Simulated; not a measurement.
The numbers below are computed, except where a source is named.
Species: Ce3+. Configuration: [Xe] 4f1 (the NIST ground configuration).

Level of theory: Dirac Kohn-Sham, PBEsol, spin-unpolarised, spherical densities, finite nucleus; open shells fill j = l - 1/2 first; Fermi nuclear charge, rms radius 4.8771 fm (a radial shooting solver on a logarithmic mesh with Libxc functionals).

Energy parts (eV):
| part | energy |
|---|---|
| total | -241094.92 |
| kinetic | 258620.97 |
| electron-nucleus | -586033.92 |
| Hartree | 91924.48 |
| exchange-correlation | -5606.45 |

Orbitals (lengths in bohr, moments of r in powers of bohr; <r^-3> diverges for s and p1/2):
\begin{tabular}{lrrrr}
orbital & occ. & eigenvalue (eV) & <r^-3> & small-component weight \\ \hline
1s1/2 & 2 & -40236.54 & - & 4.61e-02 \\
2s1/2 & 2 & -6460.102 & - & 1.00e-02 \\
2p1/2 & 2 & -6101.661 & - & 1.00e-02 \\
2p3/2 & 4 & -5655.383 & 7083 & 9.44e-03 \\
3s1/2 & 2 & -1409.336 & - & 3.06e-03 \\
3p1/2 & 2 & -1257.415 & - & 3.00e-03 \\
3p3/2 & 4 & -1169.727 & 1429 & 2.84e-03 \\
3d3/2 & 4 & -903.7516 & 234.4 & 2.72e-03 \\
3d5/2 & 6 & -884.9127 & 213.2 & 2.67e-03 \\
4s1/2 & 2 & -303.6885 & - & 9.47e-04 \\
4p1/2 & 2 & -247.2609 & - & 8.80e-04 \\
4p3/2 & 4 & -228.3761 & 308.7 & 8.26e-04 \\
4d3/2 & 4 & -135.6809 & 42.01 & 6.81e-04 \\
4d5/2 & 6 & -132.3723 & 37.84 & 6.67e-04 \\
5s1/2 & 2 & -63.6338 & - & 2.15e-04 \\
5p1/2 & 2 & -47.9344 & - & 1.76e-04 \\
5p3/2 & 4 & -45.0283 & 47.36 & 1.63e-04 \\
4f5/2 & 1 & -28.8477 & 4.439 & 3.52e-04 \\
4f7/2 & 0 & -28.5048 & 4.322 & 3.47e-04 \\
\end{tabular}

The highest occupied level is 4f5/2 at -28.848 eV. For comparison, the ionisation energy in NIST's Atomic Spectra Database is 36.91 eV (semi-empirical). In exact Kohn-Sham theory the highest level is minus the ionisation energy, but local and semilocal functionals leave it too shallow, through self-interaction and a potential that decays too fast; potentials with the right tail come closer. Summed over all electrons, <r^2> = 38.32 bohr^2, which gives a Langevin (diamagnetic) susceptibility term of -30.4 x 10^-6 cm^3/mol. The density falls to 0.001 e/bohr^3 at r = 3.46 bohr. The electron density at the nucleus is 3.824e+05 e/bohr^3.

Beside tabulated values, note that spin-unpolarised runs miss the spin-polarisation part of the exchange energy of open shells.

Run time: the run behind this took 0.18 s of wall time on one thread (processor not recorded).
